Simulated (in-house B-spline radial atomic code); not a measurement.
## Excitations of Lr⁺ by several methods

Full response, energies in eV; labels give the largest channel, * marks a mixed state, a dash one above the method's threshold, and an imaginary frequency an unstable closed-shell reference. Computed with an all-electron radial atomic-structure program (B-spline basis): linear response of the closed shell [Rn] 5f14 7s2 with each method's own kernel (bare exchange for TDHF, static screening on G0W0 levels for BSE, the adiabatic kernel for functionals); scalar-relativistic (spin-free one-electron X2C), finite nucleus, no spin-orbit coupling, no double excitations, S, P, D and F terms only; shells from n = 5 respond. Only terms of natural parity with L up to 3 were computed.

Spin-orbit coupling is strong here, so these LS terms don't match observed levels.

| method | 7s → 6d 3D | 7s → 6d 1D | 7s → 7p 3P | α (bohr³) |
| --- | --- | --- | --- | --- |
| TDHF | 2.154 | 3.576 | 3.468 | 60.01 |
| BSE on G0W0@HF | ? | ? | ? | ? |
| LDA VWN5 | 2.804 | 3.829 | 5.010 | 46.96 |
| PBE | 2.553 | 3.707 | 4.680 | 50.22 |
| PBE0 | 2.455 | 3.591 | 4.488 | 52.75 |
| B3LYP (VWN-RPA) | 2.701 | 3.768 | 4.811 | 49.01 |
| CAM-B3LYP | 2.755 | 3.793 | 4.772 | 49.27 |
| LC-wPBE | 2.389 | 3.539 | 4.209 | 55.52 |
| wB97X | 3.316 | 3.999 | 5.448 | 49.15 |
| HSE06 | 2.477 | 3.621 | 4.485 | 52.6 |
| BHandHLYP | 2.629 | 3.677 | 4.605 | 51.53 |
| BLYP | ? | ? | ? | ? |
| PBEsol | 2.506 | 3.690 | 4.656 | 50.07 |
| BP86 | 2.511 | 3.751 | 4.689 | 49.18 |
| LDA exchange-only | 2.547 | 4.012 | 4.286 | 49.17 |
| B97-1 | 2.843 | 3.696 | 5.077 | 50.94 |
| RPBE | 2.345 | 3.569 | 4.497 | 52.5 |
| OLYP | 2.071 | 3.397 | 4.382 | 53.26 |

Q: What does BSE on G0W0@HF give?

A: 7s → 6d 3D: 2.855; 7s → 6d 1D: 4.126; 7s → 7p 3P: 4.581; α: 50.47 (eV, bohr³).

Q: What does BLYP give?

A: 7s → 6d 3D: 2.766; 7s → 6d 1D: 3.873; 7s → 7p 3P: 4.913; α: 47.48 (eV, bohr³).

Run times: 18 timed runs behind this needed 1.9 to 10 s of wall time each (median 3 s), on one thread of Intel Xeon Platinum 8259CL (Skylake/Cascade Lake). The hosts were shared with other jobs.
